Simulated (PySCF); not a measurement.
## Spinor energies of Pa⁷⁷⁺ (protactinium, charge +77)

Start: [Ne] 3s2 3p2; 3p1/2 filled at m_j = -1/2, +1/2. Calculated with PySCF 2.14 in an even-tempered Gaussian basis (17 s from 31 bohr⁻², ratio 2.4; 15 p from 40 bohr⁻², ratio 2.4; 4 d from 130 bohr⁻², ratio 2.6; 4 f from 200 bohr⁻², ratio 2.6): generalised Hartree-Fock with the X2C-1e Hamiltonian and a Gaussian nucleus; one run each with spin-orbit coupling (SO) switched off, then screened by Boettger's factors.

```tsv
spinor shell	electrons	ε, spin-free (eV)	ε, screened SO (eV)	weight of nominal j (screened SO)	rms radius, screened SO (bohr)
1s1/2	2	-120623.8	-120521.4	1.000	0.0155
2s1/2	2	-28240.0	-28199.0	1.000	0.0621
2p1/2	2	-24774.3	-27500.5	1.000	0.0520
3s1/2	2	-11365.7	-11350.4	1.000	0.150
3p1/2	2	-10404.3	-11112.8	1.000	0.141
```

(1) Where does 2p3/2 lie, and what is the 2p spin-orbit splitting (screened SO)?

```tsv
quantity	spin-free	screened SO
E (hartree)	-19270.97924	-19384.76687
M_J	0	0
⟨J²⟩	2.000	0.000
⟨L²⟩	2.000	1.378
⟨S²⟩	2.000	1.378
```

Breit and QED terms are absent; they matter most for the inner s and p1/2 levels.

Densities and radii are taken from the X2C orbitals without a picture-change correction, which distorts them close to the nucleus.

Without spin-orbit coupling the j labels of p, d and f shells carry no meaning; the spin-free column gives the mean over the occupied spinors of each nl shell.

Answers

(1) At -23767.5 eV, 3733.1 eV above 2p1/2.

Cost: of two timed runs behind this, the shorter took 4.5 s of wall time and the longer 8.4 s, on one thread of Arm Neoverse V1. The hosts were shared with other jobs, which can slow a run. Work shared with other runs, such as the integrals, isn't counted.
